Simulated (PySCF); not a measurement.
Molecule: `P(Br)(Br)Br`, Br$_{3}$P.

Molfile (atoms numbered from 1):
```
Br3P
     RDKit          3D

  4  3  0  0  0  0  0  0  0  0999 V2000
    1.5052    0.7261   -1.1268 Br  0  0  0  0  0  0  0  0  0  0  0  0
    0.4179   -0.2037    0.5882 P   0  0  0  0  0  0  0  0  0  0  0  0
   -1.2017    1.2966    0.9460 Br  0  0  0  0  0  0  0  0  0  0  0  0
   -0.7080   -1.8367   -0.4415 Br  0  0  0  0  0  0  0  0  0  0  0  0
  1  2  1  0
  2  3  1  0
  2  4  1  0
M  END
```

Geometry PBE0-D3(BJ)/def2-SVP throughout; GIAO in PySCF 2.14, gas phase, one conformer, non-relativistic; equivalent atoms averaged; basis pcSseg-2.

Problem. How do the absolute shieldings σ depend on the functional? (ppm; last column core-seconds on 1 thread of an Arm Neoverse V2, shared host; the GGAs took longer than the global hybrids here, which isn't the general rule, and the cause wasn't traced)

Solution. 
```
functional           kind  Br1/Br3/Br4     P2  core-s
        HF   Hartree–Fock       2056.7  106.4      20
       LDA            LDA       1503.4  -96.7      25
       PBE            GGA       1598.5  -50.1      28
      BLYP            GGA       1536.7  -94.3      28
      BP86            GGA       1583.4  -61.4      28
      OPBE            GGA       1720.0   21.3      28
       KT2            GGA       1638.0    1.5      28
       KT3            GGA       1683.3   14.4      28
     B97-D            GGA       1584.7  -55.0      28
     B3LYP  global hybrid       1660.8  -59.1      24
      PBE0  global hybrid       1749.8   -8.0      24
  mPW1PW91  global hybrid       1745.1  -15.4      24
```

Problem. Which nucleus moves most, in ppm?

Solution. Br1/Br3/Br4 (bromine bonded to P): from 1503.4 ppm with LDA to 2056.7 ppm with HF. The smallest spread is 203.1 ppm, at P2.

Relativistic effects, spin–orbit coupling among them, are left out; they matter for Br and for the light atoms bonded to it.
